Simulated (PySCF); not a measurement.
## Static response to an electric field

Species: Zr(CCH)4, C8H4Zr (singlet state).
Structure used (PBE0-D3(BJ)/def2-SVP), in Å, numbered top down from 1:
```
atom  x, y, z in Å
Zr1   -0.0240    0.0010    0.0019
C2     0.0099   -0.0113    2.1721
C3     0.0435   -0.0186    3.3996
H4     0.0762   -0.0256    4.4764
C5     2.0186   -0.0110   -0.7273
C6     3.1767   -0.0179   -1.1356
H7     4.1933   -0.0262   -1.4922
C8    -1.0379    1.7849   -0.7092
C9    -1.5996    2.8010   -1.1094
H10   -2.0916    3.6922   -1.4619
C11   -1.0415   -1.7727   -0.7268
C12   -1.6012   -2.7814   -1.1481
H13   -2.0917   -3.6666   -1.5173
```

Level: B3LYP/def2-SVPD (PySCF), static field, nuclei fixed, core orbitals frozen in the response. The polarisability tensor in these axes (au):

```
x   144.65  -0.33   0.60
y    -0.33 146.07   0.24
z     0.60   0.24 145.36
```

Q: Diagonalise the tensor; give its mean and Δα, where Δα² is half the sum of the squared differences of the eigenvalues.

A: Principal values 144.22, 145.70 and 146.16 au; mean 145.36 au = 21.54 Å³ = 23.97 × 10⁻⁴⁰ C²·m²/J; Δα = 1.76 au (1 % of the mean).

Q: What is the dipole moment?

A: 0.05 D at this geometry.

Q: What would n − 1 = 2πNα be for an ideal gas of these molecules at 400 K and 1 atm, electronic part alone?

A: N = p/kT = 1.8347 × 10¹⁹ cm⁻³, so n − 1 = 2π × N × 21.54 × 10⁻²⁴ cm³ = 2483 × 10⁻⁶ at long wavelengths, for an ideal gas.

Q: Form Σ f/ω² (atomic units) for the 10 lowest TDDFT singlets, given as eV and f, and set it beside the mean polarisability, which is this sum over all singlets: 3.93, 0.0000; 3.93, 0.0000; 3.93, 0.0000; 4.09, 0.0146; 4.09, 0.0149; 4.09, 0.0152; 4.20, 0.0000; 4.20, 0.0000; 4.20, 0.0000; 4.34, 0.0000.

A: They add up to 1.98 au, 1.4 % of the 145.36 au; the largest single term is 0.67 au, from the state at 4.09 eV. Terms in order: 0.00, 0.00, 0.00, 0.65, 0.66, 0.67, 0.00, 0.00, 0.00, 0.00 au. Higher excitations give the rest. The strengths listed sum to 0.045.

Q: Find the Langevin capture rate constant for H3+ (3.023 u) meeting this molecule (189.936 u), k = 2.342 × 10⁻⁹ cm³/s × √(α in Å³ / reduced mass in u).

A: The reduced mass is 2.98 u, so k = 6.30 × 10⁻⁹ cm³/s.

Q: Estimate the molar refractivity from the static electronic polarisability.

A: Lorentz–Lorenz: R = (4π/3)N_A α = 2.5225 cm³/(mol·Å³) × 21.54 Å³ = 54.3 cm³/mol, in the limit of long wavelengths.

Isolated species at its PBE0-D3(BJ)/def2-SVP geometry, gas phase. Atoms past krypton carry effective core potentials; spin–orbit coupling is left out.

The run behind these numbers computed excited states and ΔSCF ions as well. Time: 7.7 min wall (grids of density and orbitals included); peak memory 1.1 GiB. Hardware: an Intel Xeon at 2.50 GHz with one thread, shared host with 64 logical CPUs at a one-minute load of 62.
